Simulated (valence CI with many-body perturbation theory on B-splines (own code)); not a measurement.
# Energy levels of Bh74+

Method: valence CI with perturbative core correlation (CI+MBPT): five valence electrons over a frozen Dirac-Fock core [Ar] 3d10, radial functions for each j: 11 s, 11 p, 10 d, 8 f, 5 g, 2 h, with the one-electron correlation potential Σ1 (screened to all orders), the two-electron term Σ2, the three-electron term Σ3, Breit, model QED; selected single and double excitations, second order for the rest, scaled by the run's own slope (own B-spline code, finite nucleus).

No measured spectrum was set against this ion. As an estimate, large intervals hold to a few tenths of a per cent, small ones and those within an open d or f shell to about a per cent. Among the levels kept, up to 2200 cm⁻¹ of a level comes from second order outside the variational space, and about a tenth of that is noise between levels of different J, which matters for small intervals.

Levels 46 to 90 of 193, with energies above the lowest level, (4s^2 4p1/2^2 4p3/2) J=3/2. "Leading %" is the weight of the configuration and term that name the level; weights of strongly mixed levels are sums over their largest components and can fall short. In the jj column 3d3/2^4 stands for four electrons in 3d with j = 3/2. Lifetimes count E1, E2, E3, M1 and M2 decay at the calculated energies, and are blank where another channel may lead or the interval is too uncertain; long ones can be off by a factor of two.

```tsv
No.	Configuration	Term	J	E (Ry)	Leading %	Second component	g	Lifetime	Leading jj
46	4s²4p4d²	²D°	5/2	104.10	21	18 % 4s²4p4d² ⁴F°	1.030	486 fs	4s^2 4p1/2 4d3/2 4d5/2 (87 %)
47	4s²4p4d²	²H°	9/2	104.16	44	23 % 4s²4p4d² ²G°	0.992	2.33 ps	4s^2 4p1/2 4d3/2 4d5/2 (76 %)
48	4s²4p4d²	⁴D°	3/2	104.49	40	18 % 4s²4p4d² ²D°	1.127	465 fs	4s^2 4p1/2 4d3/2 4d5/2 (94 %)
49	4s²4p4d²	⁴P°	1/2	104.69	49	28 % 4s²4p4d² ⁴D°	1.774	480 fs	4s^2 4p1/2 4d3/2 4d5/2 (99 %)
50	4s²4p²4f	⁴G°	5/2	105.83	39	24 % 4s²4p²4f ²D°	0.928	421 fs	4s^2 4p1/2 4p3/2 4f5/2 (84 %)
51	4s²4p²4f	²G°	7/2	105.83	42	38 % 4s²4p²4f ⁴G°	0.943	294 fs	4s^2 4p1/2 4p3/2 4f5/2 (83 %)
52	4s²4p²4f	²G°	7/2	105.94	21	16 % 4s²4p4d² ²F°	1.070	55.4 fs	4s^2 4p1/2 4p3/2 4f5/2 (53 %)
53	4s²4p²4f	⁴F°	3/2	105.95	45	17 % 4s²4p²4f ⁴D°	0.801	634 fs	4s^2 4p1/2 4p3/2 4f5/2 (75 %)
54	4s²4p²4f	²F°	5/2	106.14	34	9 % 4s²4p²4f ⁴F°	1.013	61.2 fs	4s^2 4p1/2 4p3/2 4f5/2 (57 %)
55	4s²4p²4f	⁴F°	3/2	106.22	29	25 % 4s²4p³ ²P°	0.954	1.47 ps	4s^2 4p1/2 4p3/2 4f5/2 (50 %)
56	4s²4p²4f	²H°	9/2	107.07	40	19 % 4s²4p²4f ⁴G°	1.014	346 fs	4s^2 4p1/2 4p3/2 4f5/2 (73 %)
57	4s²4p4d²	²P°	3/2	107.10	22	18 % 4s²4p4d² ⁴D°	1.273	32.8 fs	4s^2 4p1/2 4d3/2 4d5/2 (76 %)
58	4s²4p²4f	²F°	5/2	107.24	24	11 % 4s²4p4d² ⁴F°	1.082	46.0 fs	4s^2 4p1/2 4d3/2 4d5/2 (49 %)
59	4s²4p²4f	²P°	1/2	107.36	64	35 % 4s²4p²4f ⁴D°	0.428	772 fs	4s^2 4p1/2 4p3/2 4f5/2 (99 %)
60	4s²4p²4f	²D°	3/2	107.59	31	19 % 4s²4p²4f ⁴D°	1.113	126 fs	4s^2 4p1/2 4p3/2 4f5/2 (60 %)
61	4s4p²4d²	⁴F	3/2	107.92	44	23 % 4s4p²4d² ⁶G	0.502	4.07 ps	4s 4p1/2^2 4d3/2^2 (99 %)
62	4s²4p²4f	⁴D°	7/2	107.93	17	17 % 4s²4p4d² ²F°	1.132	60.8 fs	4s^2 4p1/2 4d3/2 4d5/2 (41 %)
63	4s4p²4d²	⁴F	5/2	108.61	22	10 % 4s4p²4d² ²F	1.043	3.62 ps	4s 4p1/2^2 4d3/2^2 (98 %)
64	4s²4p²4f	⁴F°	9/2	109.14	45	37 % 4s²4p²4f ⁴G°	1.225	1.16 ps	4s^2 4p1/2 4p3/2 4f7/2 (98 %)
65	4s²4p²4f	²G°	7/2	109.34	41	28 % 4s²4p²4f ⁴D°	1.121	374 fs	4s^2 4p1/2 4p3/2 4f7/2 (84 %)
66	4s²4p²4f	²D°	5/2	109.40	46	32 % 4s²4p²4f ⁴D°	1.195	1.27 ps	4s^2 4p1/2 4p3/2 4f7/2 (98 %)
67	4s4p²4d²	⁴P	1/2	109.53	43	18 % 4s4p²4d² ⁶D	2.140	3.41 ps	4s 4p1/2^2 4d3/2^2 (99 %)
68	4s²4p²4f	²H°	11/2	109.66	65	35 % 4s²4p²4f ⁴G°	1.142	1.40 ps	4s^2 4p1/2 4p3/2 4f7/2 (100 %)
69	4s²4p²4f	²F°	7/2	109.68	71	8 % 4s²4p²4f ²G°	1.142	1.10 ps	4s^2 4p1/2 4p3/2 4f7/2 (92 %)
70	4s²4p²4f	²G°	9/2	109.78	67	11 % 4s²4p²4f ⁴F°	1.111	1.44 ps	4s^2 4p1/2 4p3/2 4f7/2 (91 %)
71	4s²4p²4f	²F°	5/2	110.43	49	33 % 4s²4p²4f ²D°	0.988	869 fs	4s^2 4p1/2 4p3/2 4f7/2 (97 %)
72	4s²4p²4f	²P°	3/2	110.57	53	36 % 4s²4p²4f ²D°	1.119	1.17 ps	4s^2 4p1/2 4p3/2 4f7/2 (96 %)
73	4s²4p4d²	⁴D°	7/2	115.66	37	27 % 4s²4p4d² ²F°	1.232	232 fs	4s^2 4p1/2 4d5/2^2 (94 %)
74	4s²4p4d²	²G°	9/2	115.85	35	25 % 4s²4p4d² ⁴G°	1.118	277 fs	4s^2 4p1/2 4d5/2^2 (96 %)
75	4s²4p4d²	²P°	3/2	115.97	29	23 % 4s²4p4d² ²D°	1.296	256 fs	4s^2 4p1/2 4d5/2^2 (96 %)
76	4s²4p4d²	²F°	5/2	116.09	39	27 % 4s²4p4d² ²D°	1.080	281 fs	4s^2 4p1/2 4d5/2^2 (98 %)
77	4s²4p4d²	²P°	1/2	117.10	69	21 % 4s²4p4d² ⁴D°	0.648	270 fs	4s^2 4p1/2 4d5/2^2 (98 %)
78	4s4p²4d²	⁴F	7/2	118.37	22	11 % 4s4p²4d² ⁶F	1.170	1.02 ps	4s 4p1/2^2 4d3/2 4d5/2 (85 %)
79	4s4p²4d²	⁴F	5/2	118.57	21	11 % 4s4p²4d² ⁶G	1.180	747 fs	4s 4p1/2^2 4d3/2 4d5/2 (87 %)
80	4s4p²4d²	²G	9/2	118.79	18	10 % 4s4p²4d² ⁴F	1.147	2.36 ps	4s 4p1/2^2 4d3/2 4d5/2 (70 %)
81	4s4p²4d²	⁴P	3/2	118.96	27	21 % 4s4p²4d² ⁶D	1.504	590 fs	4s 4p1/2^2 4d3/2 4d5/2 (94 %)
82	4s4p²4d²	²G	7/2	119.47	16	15 % 4s4p²4d² ⁴H	0.961	445 fs	4s 4p1/2^2 4d3/2 4d5/2 (78 %)
83	4s4p⁴	⁴P	3/2	119.69	44	10 % 4s4p⁴ ²D	1.330	148 fs	4s 4p1/2 4p3/2^3 (55 %)
84	4s4p²4d²	²F	5/2	119.77	24	12 % 4s4p²4d² ⁴G	1.073	452 fs	4s 4p1/2^2 4d3/2 4d5/2 (90 %)
85	4s4p⁴	⁴P	3/2	120.06	28	9 % 4s4p²4d² ²P	1.239	201 fs	4s 4p1/2^2 4d3/2 4d5/2 (55 %)
86	4s4p³4f	⁴F	5/2	120.19	16	14 % 4s4p³4f ⁶F	1.102	280 fs	4s 4p1/2^2 4p3/2 4f5/2 (71 %)
87	4s4p³4f	⁴F	7/2	120.32	18	12 % 4s4p³4f ⁶F	1.129	377 fs	4s 4p1/2^2 4p3/2 4f5/2 (84 %)
88	4s4p³4f	⁴D	1/2	120.55	21	13 % 4s4p²4d² ²P	0.723	565 fs	4s 4p1/2^2 4d3/2 4d5/2 (56 %)
89	4s4p³4f	⁴D	1/2	120.58	27	14 % 4s4p³4f ⁶F	0.539	466 fs	4s 4p1/2^2 4p3/2 4f5/2 (56 %)
90	4s4p³4f	⁴D	3/2	120.75	22	15 % 4s4p³4f ⁶F	1.043	317 fs	4s 4p1/2^2 4p3/2 4f5/2 (62 %)
```

Where two levels of one J and parity lie close, their mixing, g and order are uncertain.

Run time: the run behind this needed 3.5 min on one thread of Intel Xeon 6975P-C (Granite Rapids). The host was shared with other jobs.
